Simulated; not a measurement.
Reaction (ligand exchange at the Si–C bond): `O[SiH]([SiH3])CCl` + `BO` → `BO[SiH](O)[SiH3]` + `CCl`

Program: an electronic-structure code. Geometries: PBE0-D4/def2-TZVP. ΔE: electronic, gas phase. CCSD(T)/CBS is the MP2 limit (def2-TZVPP, def2-QZVPP) plus CCSD(T) − MP2 in def2-TZVPP, frozen cores. This one scheme is used for every species. DFT in def2-TZVPP. B3LYP here is the variant with VWN-RPA as its local correlation; programs differ in this. One conformer a species, not always the lowest.

`O[SiH]([SiH3])CCl`:

Z-matrix (Å, degrees):
```
Si
Si 1 2.342
C 1 1.887 2 110.9
O 1 1.647 2 107.2 3 119.6
H 1 1.491 2 111.3 3 -117.9
H 2 1.489 1 109.0 3 60.2
H 2 1.488 1 110.6 3 -59.0
H 2 1.486 1 110.9 3 179.8
Cl 3 1.793 1 107.9 2 172.2
H 3 1.090 1 112.7 2 54.2
H 3 1.091 1 112.6 2 -69.3
H 4 0.961 1 115.7 2 -171.5
```

`BO`:

Z-matrix (Å, degrees):
```
B
O 1 1.348
H 1 1.196 2 116.8
H 1 1.202 2 120.7 3 -180.0
H 2 0.961 1 113.5 3 180.0
```

`BO[SiH](O)[SiH3]`:

Cartesian coordinates in Å:
```
B 0.827 -0.507 1.949
O 1.346 -0.359 0.716
Si 0.641 -0.023 -0.752
O 1.099 1.471 -1.250
Si -1.699 0.005 -0.627
H 1.574 -0.715 2.862
H -0.365 -0.433 2.115
H 1.179 -1.064 -1.667
H 2.015 1.609 -1.496
H -2.241 0.222 -1.995
H -2.200 -1.300 -0.120
H -2.177 1.094 0.264
```

`CCl`:

Cartesian coordinates in Å:
```
C -0.102 -0.048 0.093
Cl 1.136 0.536 -1.034
H -0.431 0.785 0.710
H 0.333 -0.828 0.713
H -0.936 -0.444 -0.482
```

(1) Is it downhill or uphill in electronic energy at CCSD(T)/CBS, and by how much? (Best estimate.)

(2) What do these levels give: PBE-D4, r2SCAN-D4, B3LYP-D4, PBE, PBE0, B3LYP, CCSD/def2-TZVPP, CCSD(T)/def2-TZVPP, HF/def2-QZVPP, SCS-MP2/def2-QZVPP, HF/CBS(def2), MP2/CBS(def2)? (Best estimate.)

Largest T1 diagnostic among the species: 0.014.

Answers

(1) The calculation gave: Downhill: ΔE = -101.5 kJ/mol.

(2) Computed: PBE-D4 -88.0, r2SCAN-D4 -99.6, B3LYP-D4 -102.8, PBE -89.4, PBE0 -94.9, B3LYP -105.2, CCSD/def2-TZVPP -104.6, CCSD(T)/def2-TZVPP -101.4, HF/def2-QZVPP -124.6, SCS-MP2/def2-QZVPP -106.3, HF/CBS(def2) -124.9, MP2/CBS(def2) -101.6 kJ/mol.

In def2-TZVPP, CCSD(T) changes the Hartree–Fock value by +21.3 kJ/mol (the triples alone add +3.2 kJ/mol) and MP2 changes it by +21.2 kJ/mol. From PBE to PBE0 (25 % exact exchange), in def2-TZVPP and without D4, ΔE moves by −5.5 kJ/mol.

Wall-clock times of runs on species here (5 to 12 atoms): PBE-D4/def2-TZVPP single point (4 runs), 0.75 to 3.3 s each on 2 to 4 threads; B3LYP-D4/def2-TZVPP single point (4 runs), 0.85 to 7.5 s each on 2 to 4 threads; r2SCAN-D4/def2-TZVPP single point (4 runs), 1.5 to 7 s each on 2 to 4 threads; PBE0-D4/def2-TZVP relaxation (4 runs), 3.9 to 46 s each on 2 to 4 threads; MP2/def2-QZVPP single point (2 runs), 19 to 30 s each on 4 threads; CCSD(T)/def2-TZVPP single point (4 runs), 2.5 s to 4.3 min each on 2 to 4 threads. They ran on Arm Neoverse V1 or Arm Neoverse V2 (where recorded). Some hosts were shared, so the times are rough. The program was a development build.
